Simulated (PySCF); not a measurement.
Species: C5H6F2NO (charge +1).
SMILES with atom numbers: `[F:1][CH:2]([F:3])[CH2:4][n+:5]1[cH:6][cH:7][o:8][cH:9]1`

Cartesian coordinates in Å at the GFN2-xTB level; atoms count from 1:
```
atom  x, y, z in Å
F1    -1.7586    0.6695    1.2479
C2    -1.9774    0.0950    0.0510
F3    -1.8623    1.0665   -0.8766
C4    -0.8799   -0.9601   -0.2047
N5     0.4008   -0.2968   -0.1577
C6     1.1598   -0.0951    0.9662
C7     2.2056    0.6773    0.5726
O8     2.0731    0.9328   -0.7368
C9     0.9917    0.3524   -1.1503
H10   -2.9961   -0.3156    0.0232
H11   -0.9298   -1.7256    0.5724
H12   -1.0384   -1.4095   -1.1871
H13    0.9010   -0.4917    1.9278
H14    3.0477    1.0817    1.1019
H15    0.6585    0.4274   -2.1717
```

Definitions: NICS(0) = −σiso at the ring centroid; NICS(1) = −σiso and NICS(1)zz = −σzz at ±1 Å along the ring normal z. Level: GIAO PBE0/pcSseg-1 (PySCF, non-relativistic, gas phase) on the GFN2-xTB geometry, one conformer.

Ring bond lengths (Å), with Mayer bond orders in brackets: N5–C6 1.371 (1.08), C6–C7 1.358 (1.65), C7–O8 1.341 (1.04), O8–C9 1.295 (1.24), C9–N5 1.325 (1.34).

Problem. Give the NICS values of each ring in ppm.

Solution. 
```tsv
ring	type	NICS(0)	NICS(1), two faces	NICS(1)zz, two faces	rms pucker (Å)	centre to ring atoms, mean (Å)
N5–C6–C7–O8–C9	5-membered ring with N and O; formal bonds all aromatic	-12.6	-10.0 / -9.9	-26.4 / -27.5	0.00	1.14
```

Problem. What can be read from them?

Solution. 
- N5–C6–C7–O8–C9: mean NICS(1)zz -26.9 ppm, shielded. For a flat ring without four-coordinate atoms the NICS criterion counts such a value as aromatic.

Problem. And the bond-length index? HOMA = 1 − mean of α(R − Ropt)² over the ring bonds, with Krygowski's 1993 parameters (CC: Ropt 1.388 Å, α 257.7 Å⁻²; CN: Ropt 1.334 Å, α 93.52 Å⁻²; CO: Ropt 1.265 Å, α 157.38 Å⁻²).

Solution. 
- N5–C6–C7–O8–C9: HOMA 0.72; the largest term is that of C7–O8, α(R − Ropt)² = 0.90. The geometric and the magnetic index point the same way.

Problem. At the first NICS(1) probe listed for ring N5–C6–C7–O8–C9, 1 Å off the ring, how large is the induced field along the normal in 9.4 T applied along it?

Solution. NICSzz × B0 = -26.4 ppm × 9.4 T = -248 μT, against the applied field.

Problem. List the ring angles and the Hirshfeld charges of the ring atoms.

Solution. 
- N5–C6–C7–O8–C9: N5 107.2° (+0.043 e), C6 105.8° (+0.030 e), C7 108.4° (+0.083 e), O8 108.0° (+0.024 e), C9 110.7° (+0.185 e); sum 540.0° against 540° for a flat convex ring.

Run time: the PBE0/pcSseg-1 NMR shielding run behind this (15 atoms in its input) needed 30 s of wall time on one thread of Arm Neoverse V2, with a peak memory of 0.74 GiB. The host was shared, so the time is rough.
